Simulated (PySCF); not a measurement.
## Spinor energies of Th⁸⁰⁺ (thorium, charge +80)

Start: [Ne]. Calculated with PySCF 2.14 in an even-tempered Gaussian basis (16 s from 74 bohr⁻², ratio 2.4; 14 p from 97 bohr⁻², ratio 2.4; 5 d from 330 bohr⁻², ratio 2.6; 4 f from 500 bohr⁻², ratio 2.6): generalised Hartree-Fock with the X2C-1e Hamiltonian and a Gaussian nucleus; one run each with spin-orbit coupling (SO) switched off, then screened by Boettger's factors.

```csv
spinor shell,electrons,"ε, spin-free (eV)","ε, screened SO (eV)",weight of nominal j (screened SO),"rms radius, screened SO (bohr)"
1s1/2,2,-118540.3,-118489.5,1.000,0.0158
2s1/2,2,-28313.3,-28300.5,1.000,0.0629
2p1/2,2,-25034.0,-27643.6,1.000,0.0527
2p3/2,4,-25034.0,-24099.0,1.000,0.0615
```

| quantity | spin-free | screened SO |
| --- | --- | --- |
| E (hartree) | -17190.63637 | -17246.93178 |
| M_J | 0 | 0 |
| ⟨J²⟩ | 0.000 | 0.000 |
| ⟨L²⟩ | 0.000 | 0.086 |
| ⟨S²⟩ | 0.000 | 0.086 |

Breit and QED terms are absent; they matter most for the inner s and p1/2 levels.

Densities and radii are taken from the X2C orbitals without a picture-change correction, which distorts them close to the nucleus.

Without spin-orbit coupling the j labels of p, d and f shells carry no meaning; the spin-free column gives the mean over the occupied spinors of each nl shell.
